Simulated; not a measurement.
Reactions of C$_{2}$H$_{4}$GeO (`C#[C][GeH2][OH]`).

Calculated with an electronic-structure code (gas phase, PBE0-D4/def2-TZVP geometries, no zero-point term in ΔE). CCSD(T)/CBS is the MP2 limit (def2-TZVPP, def2-QZVPP) plus CCSD(T) − MP2 in def2-TZVPP, frozen cores. This one scheme is used for every species. For Ge outer-core shells are correlated without core-valence functions, which leaves a few kJ/mol of doubt a bond. Scalar relativity is left out up to krypton. One conformer a species, not always the lowest.

```tsv
reaction	MP2/CBS(def2) (kcal/mol)	HF/CBS(def2) (kcal/mol)	CCSD(T)/CBS(def2) (kcal/mol)
`C#[C][GeH2][OH]` + H–F → `C#[C][GeH2][F]` + H₂O	-7.4	-10.8	-7.9
`C#[C][GeH2][OH]` + H₂ → `C#[C][GeH3]` + H₂O	1.1	-1.0	-0.2
`C#[C][GeH2][OH]` → `C#C` + `[OH][GeH]`	31.4	26.9	28.1
`C#[C][GeH2][OH]` → `C#CO` + `[GeH2]`	79.7	67.9	74.2
`C#[C][GeH2][OH]` + `Cl[CH2][GeH3]` → `C#[C][GeH2][CH2]Cl` + `[OH][GeH3]`	0.1	0.5	0.4
`C#[C][GeH2][OH]` + `C#C[SiH](O)F` → `[OH][GeH2][C]#C[SiH](O)F` + `C#C`	-0.9	-0.5	-0.8
`C#[C][GeH2][OH]` + NH₃ → `C#[C][GeH2][NH2]` + H₂O	3.5	5.9	3.7
```

Largest T1 diagnostic: 0.016, for `[OH][GeH]`.

Wall-clock times of runs on species here: MP2/def2-QZVPP single point (8 runs), 7 to 28 s each. They ran on 2 to 4 threads of various AMD EPYC and Arm Neoverse processors (where recorded), plus one NVIDIA H100 GPU for one of the runs. Some shared hosts and GPUs; development build.
